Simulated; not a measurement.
`C[CH2][Mg][Br]` + NH₃ → `C[CH2][Mg][NH2]` + HBr at 298.15 K and 1 bar (ligand exchange at a Mg–Br bond).

Program: an electronic-structure code. Geometries: PBE0-D4/def2-TZVP. ΔE: electronic, gas phase. CCSD(T)/CBS adds triple-zeta CCSD(T) − MP2 to the extrapolated MP2 energy (def2 sets, frozen cores). This one scheme is used for every species. For Br, Mg outer-core shells are correlated without core-valence functions, which leaves a few kJ/mol of doubt a bond. Scalar relativity is left out up to krypton. Each species was taken in one conformer, which may not be the lowest.

```csv
species,CCSD(T)/CBS energy (Eh),H − E (kJ/mol),S (J/(mol·K))
`C[CH2][Mg][Br]`,-2852.39929,189.5,346.8
NH₃,-56.50880,100.5,192.4
`C[CH2][Mg][NH2]`,-334.92798,252.0,359.0
HBr,-2573.91920,24.6,198.6
```

H − E and S are ideal-gas, rigid-rotor, harmonic terms from PBE0-D4/def2-TZVP, for one conformer and one mirror image of each species. 1 Eh = 2625.50 kJ/mol, R = 8.31446 J/(mol·K).

Problem. By hand: ΔE, ΔH, ΔS and ΔG.

Solution. ΔE = (-334.92798) + (-2573.91920) − (-2852.39929) − (-56.50880) = 0.06091 Eh = 159.9 kJ/mol. Δ(H − E) = 252.0 + 24.6 − 189.5 − 100.5 = -13.4, so ΔH = 146.5 kJ/mol. ΔS = 359.0 + 198.6 − 346.8 − 192.4 = 18.4 J/(mol·K). ΔG = 146.5 − 298.15 × (18.4)/1000 = 141.0 kJ/mol.

Problem. By hand: the equilibrium constant, and the temperature at which ΔG would vanish if ΔH and ΔS stayed fixed.

Solution. log₁₀ K = −ΔG/(RT ln 10) = -24.7. ΔG = 0 at ΔH/ΔS = 7962 K, far beyond where these terms or the molecules hold.

ΔH outweighs TΔS. A doubt of 5 kJ/mol in ΔE shifts log₁₀ K by 0.9 here. Other conformers and mirror images would add mixing entropy, several J/(mol·K) or more a flexible species. Modes under 60 cm⁻¹, often nearly free rotors, make the harmonic entropy too high. These are equilibria of isolated gas molecules and say nothing of rates. Largest T1 diagnostic: 0.009 (customary marks: 0.02 for closed shells, 0.045 for open ones).

Wall-clock times of runs on species here (2 to 11 atoms): PBE0-D4/def2-TZVP relaxation (4 runs), 2.4 to 16 s each; PBE0-D4/def2-TZVP vibrational analysis (4 runs), 3.5 s to 1.7 min each. They ran on 2 to 4 threads of various AMD EPYC, Arm Neoverse and Intel Xeon processors. The hosts were shared, so the times are rough. The program was a development build.
